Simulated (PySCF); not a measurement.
## Assignment exercise: C6H6Cl2Si

Numbering as in the mapped SMILES `[CH2:1]=[C:2]1[CH:3]=[C:4]([SiH:5]([Cl:6])[Cl:7])[C:8]1=[CH2:9]`. Hydrogens are named by the atom that carries them. Ha(C9) is cis to C2; Ha(C1) is cis to C3; Hb(C9) is trans to C2; Hb(C1) is trans to C3.

[PySCF 2.14.0 with density-fitted response routines: shielding tensors at PBE0/pcSseg-1 (GIAO); GFN2-xTB structure; averaged over atoms made equivalent by symmetry, fast rotation or ring inversion; one computed conformer; non-relativistic; no solvent model]

δ = σ(ref) − σ, references computed at the same level: TMS for 13C, 1H.

**Question.** Assign these signals to the numbered atoms. 13C{1H} NMR (computed): δ 167.8, 162.9, 155.3, 154.8, 105.7, 102.8.

**Answer.** 
```tsv
δ (ppm)	atoms	environment	reason
167.8	C3	alkene CH	–
162.9	C4	fully substituted alkene carbon	as expected for a trigonal carbon in a double bond
155.3	C8	fully substituted alkene carbon	–
154.8	C2	fully substituted alkene carbon	–
105.7	C1	terminal =CH2 carbon	as expected for a trigonal carbon in a double bond
102.8	C9	terminal =CH2 carbon	–
```

C8 and C2 lie closer than the usual error of such a calculation, so a measured spectrum could show them in the other order.

**Question.** Assign these signals to the numbered atoms. 1H NMR (500 MHz, computed): δ 7.78 (s, 1H), 6.04 (s, 1H), 5.23 (m, 1H), 5.22 (m, 1H), 5.20 (m, 1H), 5.09 (m, 1H).

**Answer.** 
```tsv
δ (ppm)	atoms	environment	reason
7.78	H(C3)	hydrogen on an alkene CH	olefinic region
6.04	H(Si5)	hydrogen on a silicon bonded to C, 2 Cl	–
5.23	Hb(C1)	hydrogen on a terminal =CH2 carbon	olefinic region
5.22	Ha(C9)	hydrogen on a terminal =CH2 carbon	–
5.20	Ha(C1)	hydrogen on a terminal =CH2 carbon	–
5.09	Hb(C9)	hydrogen on a terminal =CH2 carbon	–
```

Hb(C1) and Ha(C9); Ha(C9) and Ha(C1); Ha(C1) and Hb(C9) lie closer than the usual error of such a calculation, so a measured spectrum could show them in the other order.

Shifts are as computed. Against solution values, carbons near 30 ppm lie about +3 ppm off and those near 130 ppm about +5 ppm. Of 1211 compounds with measured shifts, 218 miss one by over three times the rms of a fit or turn the order of signals round; such compounds aren't used in these exercises. No couplings were computed; multiplicities are counted from neighbouring protons, with m where these are inequivalent, close in shift, in a saturated or five-membered ring or joined by F or P, and br s for small geminal =CH2 splittings.

The PBE0/pcSseg-1 NMR shielding run behind this (15 atoms in its input) took 33 s (wall time) on one thread of Intel Xeon 6975P-C, with a peak memory of 0.94 GiB. The host was shared with other jobs.
